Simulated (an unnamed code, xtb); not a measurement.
One start relaxed at several levels (xtb for GFN2-xTB, else the unnamed code in def2-TZVP; correlated levels with the program's default frozen cores; the unnamed code runs unrestricted): SiH5, start shape: trigonal bipyramidal.

```xyz
6

Si     0.0000     0.0000     0.0000
H      0.4320     0.9158     0.9639
H     -0.4320    -0.9158    -0.9639
H     -0.0738     1.0285    -0.9440
H     -1.1128    -0.3057     0.7891
H      1.1866    -0.7228     0.1549
```
Charge 0, spin multiplicity 2.

The start has about D3h symmetry, which a relaxation tends to keep; saddle points are then followed down their imaginary modes, and whether a run stops on one can hang on numerical noise. Bonds are judged by distance (1.2 times the sum of covalent radii, 1.32 for bridging hydrogen, 1.5 where pieces are held stiffly; atoms across a flat four-ring of two O, N, S or halogen bridges, and doubly bridged s-block atoms, are not joined).

The multiplicity alone is fixed; the levels may sit in different spatial states.

```
level                        first stationary point  lowering from it (kcal/mol)                                               final structure  point group  Si–H bonds (Å)  lowest mode (cm⁻¹)  rough cost (core-s, shared machine)
--------  -----------------------------------------  ---------------------------  ------------------------------------------------------------  -----------  --------------  ------------------  -----------------------------------
GFN2-xTB                                    minimum                          0.0                              same bonds, trigonal bipyramidal          D3h  1.483 to 1.539                 407                                    -
HF        saddle of order 3, 1719i, 141i, 141i cm⁻¹                         31.1  separated H4Si + H (closest contact H···H 4.9 Å), [H].[SiH4]          C3v           1.475                   8                                   20
MP2                                         minimum                          0.0                              same bonds, trigonal bipyramidal          D3h  1.489 to 1.591                  87                                   30
CCSD(T)               first-order saddle, 692i cm⁻¹                         13.9  separated H4Si + H (closest contact H···H 3.9 Å), [H].[SiH4]          C3v           1.481                  35                                  700
```

GFN2-xTB: This xTB method has no spin polarisation; the multiplicity only sets the occupations.
HF: At the end point <S²> = 0.75.
HF, CCSD(T): At the end point: Which piece holds the spin is not read from the run.
HF, CCSD(T): At the end point: Distances between the pieces and their soft modes are only loosely converged.
MP2: Another start of this set ends 18.5 kcal/mol lower at this level (H4Si + H, closest contact H···H 4.27 Å; C2v).
MP2: At the end point <S²> of the reference = 0.80.
CCSD(T): At the end point <S²> of the reference = 0.75.
